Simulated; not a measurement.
Born–Oppenheimer molecular dynamics of C2H8OSi2 (13 atoms, charge 0, multiplicity 1). It starts from a relaxed structure.

Theory: RKS PBE0/STO-3G.

```yaml
ensemble: NVE (velocity Verlet)
time_step: 0.25 fs
steps_asked: 254
starting_velocities_drawn_for: 400 K
seed: 71579
```

Frames 0.25 fs apart, positions in Å, forces in eV/Å.

Velocities at 7.5 fs (Å/ps):

```
C -4.10 -0.74 4.75
O 1.92 -0.71 1.41
C -2.23 2.10 -5.14
Si 3.88 1.97 -2.34
Si -1.66 -2.06 -0.31
H 2.93 7.28 7.37
H -9.69 2.90 5.42
H 1.44 -0.44 16.22
H -4.50 -0.19 -4.96
H 21.96 -11.89 3.61
H 5.07 7.23 12.78
H -8.20 -2.55 14.45
H -25.77 -4.62 1.40
```

```xyz
13
Properties=species:S:1:pos:R:3:forces:R:3 time_fs=7.5 energy_less_start_eV=0.346 T=157
C -2.002 -0.801 0.114 2.03 -1.16 -2.26
O -0.845 -0.406 0.967 -1.22 0.20 -0.57
C -0.036 0.525 0.171 0.87 -0.88 0.47
Si 1.340 -0.087 -1.050 -0.65 -0.33 0.78
Si 1.725 0.818 0.878 -0.84 0.48 0.56
H -2.635 0.008 -0.312 0.38 0.30 0.38
H -1.520 -1.348 -0.794 -1.18 0.81 1.15
H -2.684 -1.530 0.576 0.27 0.02 0.74
H -0.619 1.382 -0.151 -0.17 0.67 -0.24
H 1.562 0.552 -2.317 0.00 0.01 -0.24
H 1.480 -1.521 -0.988 0.11 -0.02 -0.39
H 1.993 2.213 1.164 0.17 -0.13 -0.16
H 1.918 -0.008 2.053 0.23 0.02 -0.23
13
Properties=species:S:1:pos:R:3:forces:R:3 time_fs=7.8 energy_less_start_eV=0.346 T=157
C -2.003 -0.801 0.115 2.02 -1.12 -2.20
O -0.844 -0.406 0.968 -1.21 0.22 -0.61
C -0.036 0.525 0.170 0.87 -0.89 0.49
Si 1.341 -0.086 -1.050 -0.67 -0.33 0.84
Si 1.724 0.818 0.878 -0.86 0.50 0.57
H -2.634 0.010 -0.310 0.37 0.28 0.39
H -1.522 -1.347 -0.793 -1.16 0.78 1.12
H -2.683 -1.530 0.580 0.27 0.04 0.71
H -0.620 1.382 -0.153 -0.17 0.66 -0.24
H 1.567 0.549 -2.316 0.01 0.03 -0.29
H 1.481 -1.519 -0.985 0.12 -0.05 -0.39
H 1.991 2.213 1.167 0.17 -0.14 -0.17
H 1.911 -0.009 2.053 0.24 0.02 -0.23
13
Properties=species:S:1:pos:R:3:forces:R:3 time_fs=8.0 energy_less_start_eV=0.343 T=159
C -2.004 -0.802 0.116 1.99 -1.08 -2.11
O -0.844 -0.406 0.968 -1.19 0.23 -0.64
C -0.037 0.526 0.169 0.87 -0.88 0.49
Si 1.342 -0.086 -1.051 -0.69 -0.34 0.89
Si 1.724 0.817 0.878 -0.87 0.52 0.58
H -2.633 0.012 -0.307 0.36 0.25 0.40
H -1.526 -1.345 -0.790 -1.12 0.73 1.06
H -2.683 -1.530 0.585 0.27 0.07 0.69
H -0.622 1.383 -0.154 -0.15 0.64 -0.23
H 1.573 0.546 -2.315 0.01 0.06 -0.33
H 1.483 -1.517 -0.982 0.12 -0.08 -0.39
H 1.989 2.212 1.171 0.17 -0.14 -0.17
H 1.905 -0.010 2.053 0.25 0.01 -0.22
13
Properties=species:S:1:pos:R:3:forces:R:3 time_fs=8.2 energy_less_start_eV=0.337 T=163
C -2.005 -0.802 0.117 1.95 -1.01 -1.98
O -0.844 -0.406 0.968 -1.18 0.24 -0.68
C -0.037 0.526 0.168 0.85 -0.86 0.49
Si 1.343 -0.085 -1.052 -0.71 -0.34 0.94
Si 1.724 0.817 0.878 -0.88 0.53 0.58
H -2.631 0.014 -0.305 0.34 0.23 0.41
H -1.530 -1.343 -0.787 -1.07 0.67 0.98
H -2.682 -1.530 0.590 0.27 0.09 0.65
H -0.623 1.384 -0.156 -0.13 0.60 -0.22
H 1.578 0.543 -2.315 0.02 0.08 -0.37
H 1.484 -1.516 -0.980 0.12 -0.11 -0.40
H 1.988 2.211 1.174 0.17 -0.14 -0.18
H 1.899 -0.011 2.053 0.25 0.01 -0.22
13
Properties=species:S:1:pos:R:3:forces:R:3 time_fs=8.5 energy_less_start_eV=0.329 T=169
C -2.005 -0.802 0.117 1.88 -0.94 -1.83
O -0.843 -0.406 0.969 -1.16 0.26 -0.71
C -0.037 0.527 0.166 0.83 -0.83 0.49
Si 1.344 -0.085 -1.052 -0.72 -0.34 0.97
Si 1.723 0.816 0.878 -0.90 0.55 0.58
H -2.630 0.017 -0.302 0.32 0.21 0.41
H -1.535 -1.341 -0.784 -1.00 0.59 0.86
H -2.681 -1.530 0.596 0.27 0.12 0.61
H -0.625 1.385 -0.158 -0.10 0.55 -0.20
H 1.583 0.540 -2.314 0.02 0.10 -0.40
H 1.486 -1.514 -0.977 0.12 -0.13 -0.40
H 1.986 2.210 1.177 0.18 -0.14 -0.18
H 1.893 -0.013 2.053 0.26 0.00 -0.21
13
Properties=species:S:1:pos:R:3:forces:R:3 time_fs=8.8 energy_less_start_eV=0.320 T=175
C -2.006 -0.803 0.118 1.80 -0.85 -1.64
O -0.843 -0.406 0.969 -1.13 0.27 -0.75
C -0.038 0.527 0.165 0.79 -0.78 0.48
Si 1.345 -0.084 -1.053 -0.73 -0.34 1.00
Si 1.723 0.816 0.878 -0.91 0.56 0.58
H -2.628 0.019 -0.299 0.30 0.19 0.42
H -1.540 -1.338 -0.780 -0.92 0.50 0.73
H -2.680 -1.530 0.601 0.28 0.16 0.57
H -0.626 1.387 -0.160 -0.07 0.49 -0.18
H 1.589 0.537 -2.314 0.02 0.12 -0.43
H 1.487 -1.512 -0.975 0.13 -0.16 -0.40
H 1.984 2.209 1.181 0.18 -0.14 -0.18
H 1.887 -0.014 2.053 0.27 -0.01 -0.20
13
Properties=species:S:1:pos:R:3:forces:R:3 time_fs=9.0 energy_less_start_eV=0.310 T=182
C -2.006 -0.803 0.119 1.70 -0.75 -1.42
O -0.843 -0.407 0.969 -1.11 0.29 -0.78
C -0.038 0.527 0.164 0.74 -0.73 0.46
Si 1.346 -0.084 -1.053 -0.74 -0.33 1.03
Si 1.722 0.815 0.878 -0.92 0.57 0.58
H -2.627 0.022 -0.296 0.28 0.16 0.42
H -1.546 -1.335 -0.775 -0.82 0.39 0.56
H -2.679 -1.530 0.608 0.29 0.19 0.52
H -0.628 1.389 -0.161 -0.02 0.42 -0.15
H 1.595 0.535 -2.315 0.02 0.13 -0.45
H 1.489 -1.511 -0.973 0.13 -0.18 -0.40
H 1.983 2.208 1.184 0.18 -0.14 -0.18
H 1.882 -0.015 2.053 0.28 -0.01 -0.19
13
Properties=species:S:1:pos:R:3:forces:R:3 time_fs=9.2 energy_less_start_eV=0.301 T=189
C -2.007 -0.804 0.119 1.58 -0.63 -1.18
O -0.843 -0.407 0.969 -1.07 0.30 -0.82
C -0.038 0.528 0.163 0.69 -0.66 0.45
Si 1.347 -0.083 -1.054 -0.75 -0.33 1.04
Si 1.722 0.815 0.878 -0.93 0.57 0.58
H -2.624 0.025 -0.293 0.25 0.14 0.42
H -1.553 -1.332 -0.770 -0.71 0.26 0.37
H -2.678 -1.530 0.614 0.29 0.22 0.47
H -0.629 1.391 -0.164 0.03 0.33 -0.12
H 1.600 0.532 -2.315 0.02 0.14 -0.46
H 1.491 -1.509 -0.972 0.13 -0.20 -0.40
H 1.982 2.207 1.187 0.19 -0.13 -0.19
H 1.876 -0.016 2.052 0.29 -0.02 -0.18
13
Properties=species:S:1:pos:R:3:forces:R:3 time_fs=9.5 energy_less_start_eV=0.293 T=194
C -2.007 -0.804 0.120 1.45 -0.50 -0.91
O -0.842 -0.407 0.969 -1.04 0.32 -0.85
C -0.039 0.528 0.162 0.63 -0.59 0.42
Si 1.347 -0.083 -1.054 -0.75 -0.33 1.04
Si 1.721 0.815 0.878 -0.93 0.58 0.58
H -2.622 0.027 -0.289 0.23 0.12 0.42
H -1.560 -1.329 -0.765 -0.59 0.12 0.16
H -2.676 -1.530 0.621 0.30 0.26 0.42
H -0.631 1.393 -0.166 0.08 0.25 -0.08
H 1.606 0.529 -2.316 0.02 0.14 -0.46
H 1.492 -1.508 -0.970 0.13 -0.22 -0.40
H 1.980 2.206 1.189 0.19 -0.12 -0.19
H 1.871 -0.017 2.051 0.29 -0.03 -0.17
13
Properties=species:S:1:pos:R:3:forces:R:3 time_fs=9.8 energy_less_start_eV=0.286 T=199
C -2.007 -0.805 0.120 1.31 -0.36 -0.61
O -0.842 -0.407 0.969 -1.00 0.33 -0.89
C -0.039 0.528 0.161 0.57 -0.52 0.40
Si 1.348 -0.083 -1.054 -0.75 -0.32 1.03
Si 1.720 0.814 0.878 -0.94 0.58 0.57
H -2.620 0.030 -0.285 0.20 0.10 0.42
H -1.567 -1.326 -0.760 -0.46 -0.03 -0.06
H -2.674 -1.529 0.628 0.31 0.29 0.37
H -0.632 1.396 -0.168 0.13 0.15 -0.05
H 1.611 0.527 -2.317 0.02 0.15 -0.45
H 1.494 -1.507 -0.969 0.13 -0.23 -0.40
H 1.979 2.204 1.192 0.19 -0.11 -0.19
H 1.866 -0.018 2.051 0.30 -0.04 -0.16
13
Properties=species:S:1:pos:R:3:forces:R:3 time_fs=10.0 energy_less_start_eV=0.283 T=201
C -2.008 -0.805 0.121 1.16 -0.20 -0.30
O -0.842 -0.407 0.970 -0.96 0.34 -0.92
C -0.039 0.528 0.160 0.51 -0.44 0.38
Si 1.349 -0.082 -1.055 -0.75 -0.32 1.02
Si 1.720 0.814 0.878 -0.95 0.59 0.56
H -2.618 0.033 -0.281 0.17 0.08 0.42
H -1.574 -1.322 -0.755 -0.32 -0.19 -0.31
H -2.672 -1.528 0.635 0.31 0.33 0.32
H -0.634 1.398 -0.170 0.19 0.06 -0.01
H 1.617 0.524 -2.318 0.01 0.15 -0.44
H 1.496 -1.506 -0.968 0.13 -0.25 -0.39
H 1.978 2.203 1.195 0.19 -0.10 -0.18
H 1.861 -0.019 2.050 0.31 -0.05 -0.14
13
Properties=species:S:1:pos:R:3:forces:R:3 time_fs=10.2 energy_less_start_eV=0.282 T=202
C -2.008 -0.806 0.121 1.01 -0.04 0.03
O -0.842 -0.407 0.970 -0.92 0.35 -0.96
C -0.039 0.528 0.159 0.45 -0.36 0.36
Si 1.350 -0.082 -1.055 -0.74 -0.31 1.00
Si 1.719 0.813 0.878 -0.95 0.59 0.56
H -2.615 0.036 -0.277 0.14 0.06 0.41
H -1.582 -1.319 -0.750 -0.18 -0.35 -0.56
H -2.670 -1.527 0.643 0.31 0.35 0.26
H -0.635 1.401 -0.172 0.24 -0.03 0.03
H 1.622 0.522 -2.320 0.00 0.14 -0.42
H 1.498 -1.505 -0.968 0.13 -0.25 -0.39
H 1.977 2.201 1.197 0.20 -0.08 -0.18
H 1.856 -0.021 2.049 0.32 -0.06 -0.13
```

Of the whole run (64 fs, mean temperature of the second half 172 K): The conserved energy stayed within 0.042 meV per atom of its start (net change 0.018 meV per atom), so the integration is sound. The temperature averaged 0.43 of the 400 K drawn at the start: a run that starts near a minimum puts about half its kinetic energy into the potential. A run of 0.064 ps of so small a system gives no equilibrium averages. Limits of this set-up: minimal basis.

The run took 7.6 min on 1 thread of Intel(R) Xeon(R) Platinum 8488C (Sapphire Rapids), on a shared host, peak memory 0.13 GiB.
